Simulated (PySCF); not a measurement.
# Finite-field polarisability of Cd²⁺ (cadmium, charge +2)

[Kr] 4d10, closed-shell 1S. Computed with PySCF 2.14 in aug-cc-pVTZ-PP with one added diffuse shell each of s, p, d, f, g type with ECP28MDF (7s7p6d4f3g, 113 functions), with a scalar-relativistic core potential. Frozen: 4s2 4p6. Energy changes in a uniform field (μhartree):

| axis | F (au) | HF | MP2 | CCSD | CCSD(T) |
| --- | --- | --- | --- | --- | --- |
| x | 0.0064 | -100.171 | -105.222 | -103.660 | -104.705 |
| x | 0.0128 | -400.756 | -420.976 | -414.722 | -418.904 |

(1) Derive α along x at CCSD(T) from the two fields.

(2) And the mean polarisability at each level?

The same two fields give the second hyperpolarisability, to two digits from the fit; its basis error is larger: HF 83, MP2 100, CCSD 97, CCSD(T) 100 au.

Results:

(1) With ΔE = −αF²/2 − γF⁴/24, α = −(16 ΔE(F) − ΔE(2F))/(6F²) = 5.112 bohr³.

(2) HF 4.891, MP2 5.137, CCSD 5.061, CCSD(T) 5.112 bohr³.
